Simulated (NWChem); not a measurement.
BH5S; SMILES of its parts B.S

```xyz
7

B     -0.0002    -1.4593     0.0077
H      1.0143    -1.6735     0.6209
H     -1.0188    -1.6731     0.6143
H      0.0035    -1.7377    -1.1607
S      0.0000     0.6126     0.0598
H      0.9840     0.9580    -0.7993
H     -0.9783     0.9583    -0.8057
```
Atoms are numbered in this order, from 1.

Computed with NWChem. All runs use the structure optimised with B3LYP/6-31G* (spherical d). GIAO values for the isolated, static molecule; σ is the absolute isotropic shielding, δ = σ(reference) − σ with the isolated reference molecule computed at the same levels (11B: boron trifluoride, 1H: tetramethylsilane).

**Question.** What does the run give for PBE0/pcSseg-1? Quantities: δ B1 (ppm); δ H2 (rotor mean) (ppm); σ S5 (ppm); δ H6 (ppm).

**Answer.** The δ B1 (ppm) is -33.5, the δ H2 (rotor mean) (ppm) is 2.59 and the σ S5 (ppm) comes out as 614.6. The δ H6 (ppm) comes out as 2.76.
